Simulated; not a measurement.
A geometry relaxed with B3LYP-D3(BJ)/def2-TZVP, charge 1, multiplicity 3:

```xyz
4

O     -0.6948    -0.8240     0.2161
C     -0.2072     0.1181    -0.3119
S      1.5176    -0.4057    -0.7534
H     -0.6157     1.1115    -0.5289
```

Question: Write the SMILES and the bond lengths and angles.

Answer: `O=C[S+]`
Bonded distances (Å): O1–C2 1.185, C2–S3 1.856, C2–H4 1.096. Angles (°): O1–C2–S3 105.3, O1–C2–H4 131.0, S3–C2–H4 123.7.
